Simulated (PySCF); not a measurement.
# Relativistic effects on the NMR shieldings of MoCp(NO)2I, C5H5IMoN2O2

Geometry:
```json
{"atom": "Mo1", "x (Å)": "-0.063", "y (Å)": "-0.110", "z (Å)": "-0.886"}
{"atom": "C2", "x (Å)": "-1.251", "y (Å)": "-0.017", "z (Å)": "1.169"}
{"atom": "C3", "x (Å)": "-0.335", "y (Å)": "1.073", "z (Å)": "1.094"}
{"atom": "C4", "x (Å)": "0.982", "y (Å)": "0.541", "z (Å)": "1.081"}
{"atom": "C5", "x (Å)": "0.884", "y (Å)": "-0.881", "z (Å)": "1.155"}
{"atom": "C6", "x (Å)": "-0.491", "y (Å)": "-1.215", "z (Å)": "1.208"}
{"atom": "H7", "x (Å)": "-2.337", "y (Å)": "0.053", "z (Å)": "1.194"}
{"atom": "H8", "x (Å)": "-0.599", "y (Å)": "2.130", "z (Å)": "1.061"}
{"atom": "H9", "x (Å)": "1.905", "y (Å)": "1.118", "z (Å)": "1.041"}
{"atom": "H10", "x (Å)": "1.715", "y (Å)": "-1.585", "z (Å)": "1.168"}
{"atom": "H11", "x (Å)": "-0.900", "y (Å)": "-2.224", "z (Å)": "1.234"}
{"atom": "N12", "x (Å)": "1.445", "y (Å)": "0.032", "z (Å)": "-1.875"}
{"atom": "O13", "x (Å)": "2.481", "y (Å)": "0.203", "z (Å)": "-2.361"}
{"atom": "N14", "x (Å)": "-0.907", "y (Å)": "1.151", "z (Å)": "-1.870"}
{"atom": "O15", "x (Å)": "-1.427", "y (Å)": "2.062", "z (Å)": "-2.360"}
{"atom": "I16", "x (Å)": "-1.137", "y (Å)": "-2.366", "z (Å)": "-1.989"}
```

Method: GIAO shieldings at PBE0/pcSseg-1 (x2c-TZVPall-2c with s functions decontracted on I, x2c-TZVPall-2c with s functions decontracted on Mo), isolated molecule, finite nuclei, PBE0-D3(BJ)/def2-SVP geometry; PySCF integrals, density fitting.

Equivalent atoms are averaged.

Isotropic shieldings, scalar-relativistic X2C:
```
           atoms  σ (ppm)
             I16     5117
             Mo1      447
         O13/O15   -500.4
         N12/N14   -372.8
  C2/C3/C4/C5/C6     78.0
H7/H8/H9/H10/H11    25.40
```

Question: Give the shieldings of the two-component calculation and the changes.

Answer: 
| atoms | place against the nearest atom past Zn | spin change | σ, full (ppm) |
| --- | --- | --- | --- |
| I16 | itself | +1218 | 6335 |
| Mo1 | itself | +503 | 950 |
| O13/O15 | 2 bonds away | +1.6 | -498.8 |
| N12/N14 | bonded | +10.4 | -362.4 |
| C2/C3/C4/C5/C6 | bonded | +0.9 | 78.8 |
| H7/H8/H9/H10/H11 | 2 bonds away | -0.20 | 25.21 |

Spin change: spin–orbit X2C less spin-free X2C; at a heavy nucleus it also holds the spin-dependent field terms, which shield all compounds of the element alike (a few ppm at F already). Among H and C the largest spin change is at C2/C3/C4/C5/C6 (bonded): shielded by 0.9 ppm, so its chemical shift falls against a spin-free estimate.

Question: How much does spin–orbit coupling lower the total energy, and what happens to the HOMO–LUMO gap?

Answer: With screened-nuclear spin–orbit coupling the energy falls by 40.4 eV, nearly all of it in the cores of the heavy atoms; the gap goes from 2.98 to 2.84 eV.

Of two timed runs behind this (inputs of 16 atoms), the shorter took 8.1 min of wall time and the longer 33 min, on one thread of Arm Neoverse V1. The hosts were shared with other jobs, which can slow a run.
